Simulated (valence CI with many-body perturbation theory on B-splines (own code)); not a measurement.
# Level structure of Ra⁶⁶⁺

Calculated by configuration interaction combined with many-body perturbation theory (CI+MBPT): four valence electrons over a frozen Dirac-Fock core [Ar], radial functions for each j: 7 s, 7 p, 8 d, 6 f, 4 g, 1 h, with the one-electron correlation potential Σ1 (screened to all orders), the two-electron term Σ2, the three-electron term Σ3, Breit, model QED; selected single and double excitations, second order for the rest, scaled by the run's own slope (own B-spline code, finite nucleus).

No measured spectrum was set against this ion. As an estimate, large intervals hold to a few tenths of a per cent, small ones and those within an open d or f shell to about a per cent. Excitations out of the core, of the other parity, are not computed and may begin above about 305 eV (a cautious bound); beyond it only levels of the ground parity were kept, without lifetimes. Only levels of the ground parity were solved; by the run's estimate the other parity begins above the list, which can be wrong where configurations are misplaced.

Levels 1 to 31 of 31, with energies above the lowest level, (3d3/2^4) J=0. "Leading %" is the weight of the configuration and term that name the level; weights of strongly mixed levels are sums over their largest components and can fall short. In the jj column 3d3/2^4 stands for four electrons in 3d with j = 3/2.

```csv
No.,Configuration,Term,J,E (eV),Leading %,g,Leading jj
1,3d4,3P,0,0.00,62,,3d3/2^4 (100 %)
2,3d4,5D,1,154.10,53,1.485,3d3/2^3 3d5/2 (100 %)
3,3d4,3F,4,167.83,27,1.043,3d3/2^3 3d5/2 (100 %)
4,3d4,5D,2,173.91,24,1.162,3d3/2^3 3d5/2 (99 %)
5,3d4,3F,3,177.62,32,1.083,3d3/2^3 3d5/2 (99 %)
6,3d4,5D,2,318.17,60,1.328,3d3/2^2 3d5/2^2 (99 %)
7,3d4,5D,0,318.98,68,,3d3/2^2 3d5/2^2 (100 %)
8,3d4,3H,4,321.73,41,1.123,3d3/2^2 3d5/2^2 (100 %)
9,3d4,5D,3,324.80,48,1.186,3d3/2^2 3d5/2^2 (98 %)
10,3d4,3H,5,327.80,65,1.073,3d3/2^2 3d5/2^2 (100 %)
11,3d4,1I,6,330.69,56,1.055,3d3/2^2 3d5/2^2 (100 %)
12,3d4,3D,1,336.63,46,1.019,3d3/2^2 3d5/2^2 (99 %)
13,3d4,3F,3,338.51,44,1.031,3d3/2^2 3d5/2^2 (99 %)
14,3d4,3G,4,339.40,50,1.022,3d3/2^2 3d5/2^2 (100 %)
15,3d4,3F,2,342.47,34,1.059,3d3/2^2 3d5/2^2 (99 %)
16,3d4,3F,2,358.72,55,0.944,3d3/2^2 3d5/2^2 (99 %)
17,3d4,3F,4,365.18,65,1.161,3d3/2^2 3d5/2^2 (100 %)
18,3d4,1D,2,382.92,52,1.082,3d3/2^2 3d5/2^2 (99 %)
19,3d4,1S,0,405.89,58,,3d3/2^2 3d5/2^2 (97 %)
20,3d4,5D,4,486.50,43,1.172,3d3/2 3d5/2^3 (99 %)
21,3d4,3F,3,488.36,39,1.220,3d3/2 3d5/2^3 (99 %)
22,3d4,3D,1,495.12,42,1.062,3d3/2 3d5/2^3 (99 %)
23,3d4,3H,6,495.42,56,1.076,3d3/2 3d5/2^3 (100 %)
24,3d4,3G,5,495.52,65,1.125,3d3/2 3d5/2^3 (100 %)
25,3d4,3F,2,506.57,45,1.043,3d3/2 3d5/2^3 (99 %)
26,3d4,3D,3,508.69,37,1.077,3d3/2 3d5/2^3 (100 %)
27,3d4,1S,0,517.97,65,,3d3/2 3d5/2^3 (96 %)
28,3d4,1G,4,528.06,60,1.043,3d3/2 3d5/2^3 (99 %)
29,3d4,3F,3,528.46,63,1.048,3d3/2 3d5/2^3 (100 %)
30,3d4,3P,1,529.33,85,1.367,3d3/2 3d5/2^3 (100 %)
31,3d4,1D,2,533.05,52,1.106,3d3/2 3d5/2^3 (98 %)
```

The ionisation energy to 3d3 2D_3/2 of the next ion comes out as 7725.3 eV (NIST: 7720 ± 40 eV (theoretical)). All 31 levels together are meant to be complete up to 305.04 eV.

Run time: the run behind this took 22 s (wall time) on one thread of Intel Xeon at 2.3 GHz. The host was shared with other jobs, which can slow a run.
